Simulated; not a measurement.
## A correction line for B2PLYP/def2-TZVPP: atomisation energy

The atomisation energy (no zero-point term) in kJ/mol of 7 molecular compounds of S: x at B2PLYP/def2-TZVPP, y at CCSD(T)/CBS estimate. Shapes, held fixed at every level: PBE0-D4/def2-TZVP. Flexible molecules stand in one conformer, not always the lowest. Programs: an electronic-structure code.

| molecule | x (kJ/mol) | y (kJ/mol) |
| --- | --- | --- |
| CH4S2 (methyl hydrodisulfide) | 2213 | 2250 |
| C2F6S (bis(trifluoromethyl) sulfide) | 3452 | 3507 |
| C3H8S2 (methyl ethyl disulfide) | 4661 | 4721 |
| C3H10SSi (SMILES CCS[SiH2]C) | 5369 | 5437 |
| C5H8S (SMILES C=CCSC=C) | 5639 | ? |
| C5H10S (allyl ethyl sulfide) | 6243 | 6305 |
| C5H13AlS (SMILES CC(C)[S][Al]([CH3])[CH3]) | 7466 | 7555 |

Task: Fit y = c + s·x to the known rows and predict y for C5H8S.

Result: 
1. Means of the 6 rows: x = 4900.67, y = 4962.5.
2. Σ(Δx)² = 17981757, Σ(Δx·Δy) = 18131643, so the slope is 18131643/17981757 = 1.0083.
3. Intercept: 4962.5 − (1.0083) × 4900.67 = 21.2. The largest residual of the fit is 11.
4. C5H8S: 21.2 + 1.0083 × 5639 = 5707 kJ/mol.

CCSD(T)/CBS estimate gives 5687 kJ/mol, so the prediction is off by +20 kJ/mol, more than the largest residual. Uncorrected, B2PLYP/def2-TZVPP misses C5H8S by -48 kJ/mol, and the other rows by 62 on average. The line overshoots: the miss goes from -48 to +20. Left out in turn, the other rows are missed by 7 kJ/mol on average, so the withheld one doesn't follow the line. The CBS estimate extrapolates MP2 from def2-TZVPP and def2-QZVPP and adds CCSD(T) − MP2 in the triple-zeta set, cores frozen.

Cost: 21 timed runs behind this (inputs of 7 to 20 atoms) needed 2.6 to 65 s of wall time each (median 6 s), on 2 to 4 threads of AMD EPYC 7R13 or Intel Xeon 6975P-C (where recorded), plus one NVIDIA H100 GPU for 15 of the runs. Some hosts and some GPUs were shared, so the times are rough. The program was a development build.
